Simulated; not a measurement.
Species: the nobelium ion No+. Configuration: [Rn] 5f13 6d1 7s1 (not the ground configuration). Method: Dirac Kohn-Sham, PBEsol, spin-unpolarised, spherical densities, finite nucleus; open shells are shared between the two j in proportion to 2j + 1; Fermi nuclear charge, rms radius 5.9 fm (estimated from 0.836 A^(1/3) + 0.57 fm); computed with a radial shooting solver on a logarithmic mesh with Libxc functionals.

X-ray form factor f0, the Fourier transform of the density (f0(0) = 101):

| sin(theta)/lambda (1/angstrom) | f0 (electrons) |
|---|---|
| 0.05 | 99.773 |
| 0.1 | 96.559 |
| 0.15 | 92.239 |
| 0.2 | 87.465 |
| 0.25 | 82.591 |
| 0.3 | 77.826 |
| 0.4 | 69.132 |
| 0.5 | 61.852 |
| 0.6 | 55.877 |
| 0.8 | 46.771 |
| 1 | 40.140 |
| 1.25 | 33.877 |
| 1.5 | 28.859 |
| 2 | 21.146 |

The calculation behind this needed 0.24 s of wall time on one thread (processor not recorded).
